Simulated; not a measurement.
A set of 12 reactions (substitution), with CCSD(T)/CBS values in kJ/mol:

```json
{"reaction": "`[CH3][AlH2]` + `BN[SiH2]F` → `BN(C)[SiH2]F` + `[AlH3]`", "ΔE": "78.6"}
{"reaction": "`CC(F)(F)C(F)CF` + H–F → `CC(F)(F)F` + `FCCF`", "ΔE": "3.7"}
{"reaction": "`C/N=C/[SeH]` + `C[SeH]` → `C/N=C\\[Se]C` + H₂Se", "ΔE": "-16.6"}
{"reaction": "`CC(=N)O` + H–F → `N=C(O)F` + CH₄", "ΔE": "27.5"}
{"reaction": "`OCCO[SiH3]` + `OCCO` → `OCCOCCO` + `O[SiH3]`", "ΔE": "-5.0"}
{"reaction": "`CCC(C)CC` + `OBCl` → `CCOBCl` + `CCCC`", "ΔE": "41.3"}
{"reaction": "`FC(F)(F)[TeH]` + H₂S → `FC(F)(F)S` + H₂Te", "ΔE": "1.9"}
{"reaction": "`C[O][SnH2][OH]` + `C[O][GeH]([OH])[Cl]` → `C[O][GeH]([Cl])[O]C` + `[OH][SnH2][OH]`", "ΔE": "-10.5"}
{"reaction": "`COCO` + `F[Si](F)(S)Cl` → `CS[Si](F)(F)Cl` + `OCO`", "ΔE": "-35.4"}
{"reaction": "`C[CH2][Ga]([OH])[OH]` + `NCF` → `CCNCF` + `[OH][GaH][OH]`", "ΔE": "54.0"}
{"reaction": "`C=N[SiH](C)Cl` + `[OH][Sc]([OH])[Cl]` → `C[O][Sc]([OH])[Cl]` + `C=N[SiH2]Cl`", "ΔE": "102.8"}
{"reaction": "`C/N=C/[SeH]` + `[SiH3][O][Mg][SH]` → `C[S][Mg][O][SiH3]` + `N=C[SeH]`", "ΔE": "15.9"}
```

Computed with an electronic-structure code on PBE0-D4/def2-TZVP structures; ΔE is electronic, products minus reactants. CCSD(T)/CBS is the MP2 limit (def2-TZVPP, def2-QZVPP) plus CCSD(T) − MP2 in def2-TZVPP, frozen cores. This one scheme is used for every species. Double bonds are as drawn, so ΔE can hold a change between cis and trans. DFT in def2-TZVPP. B3LYP here is the variant with VWN-RPA as its local correlation; programs differ in this. def2 core potentials past Kr. For Ga, Ge, Mg, Sc, Se, Sn, Te outer-core shells are correlated without core-valence functions, which leaves a few kJ/mol of doubt a bond. Scalar relativity is left out up to krypton. One conformer a species, not always the lowest.

(1) Give the mean, mean absolute and largest difference (level minus CCSD(T)/CBS, kJ/mol) for: PBE-D4, r2SCAN-D4, ωB97X-V, ωB97M-V, B2PLYP, r2SCAN, PBE0, B3LYP, MP2/def2-TZVPP, SCS-MP2/def2-TZVPP, CCSD/def2-TZVPP, HF/CBS(def2), MP2/CBS(def2), CCSD/CBS(def2). (Estimate.)

The largest T1 diagnostic in the set is 0.015, for `C[O][Sc]([OH])[Cl]` (customary mark 0.02).

CCSD(T)/CBS is a level of theory with its own doubt, and the functionals carry their triple-zeta basis error, so these figures describe this set and don't rank the functionals.

Answers

(1) The calculation gave: 
| level | mean | mean absolute | largest |
| --- | --- | --- | --- |
| PBE-D4 | -4.1 | 4.8 | -18.3 |
| r2SCAN-D4 | -4.3 | 6.0 | -23.9 |
| ωB97X-V | -4.4 | 6.5 | -18.8 |
| ωB97M-V | -2.9 | 4.8 | -16.9 |
| B2PLYP | -4.0 | 6.2 | -17.7 |
| r2SCAN | -4.5 | 6.6 | -24.8 |
| PBE0 | -4.3 | 6.6 | -20.3 |
| B3LYP | -5.9 | 9.5 | -27.0 |
| MP2/def2-TZVPP | 0.2 | 2.0 | 5.5 |
| SCS-MP2/def2-TZVPP | -2.2 | 3.7 | -7.5 |
| CCSD/def2-TZVPP | -2.1 | 4.5 | -8.8 |
| HF/CBS(def2) | -8.5 | 14.4 | -38.6 |
| MP2/CBS(def2) | 2.1 | 3.7 | 7.8 |
| CCSD/CBS(def2) | -0.2 | 1.3 | -3.3 |

Wall times of runs on species here (2 to 20 atoms): PBE-D4/def2-TZVPP single point (46 runs), 0.2 to 17 s each on 2 to 4 threads, plus one NVIDIA H100 GPU for 4 of the runs; B97M-V/def2-TZVPP single point (34 runs), 0.45 to 15 s each on 2 to 4 threads, plus one NVIDIA H100 GPU for one of the runs; MP2/def2-QZVPP single point (35 runs), 3.5 to 40 s each on 2 to 4 threads, plus one NVIDIA H100 GPU for 7 of the runs; PBE0-D4/def2-TZVP vibrational analysis (34 runs), 1.2 s to 4.8 min each on 2 to 4 threads, plus one NVIDIA H100 GPU for 2 of the runs. They ran on various AMD EPYC, Arm Neoverse and Intel Xeon processors (where recorded). Some hosts and some GPUs were shared, so the times are rough. The program was a development build.
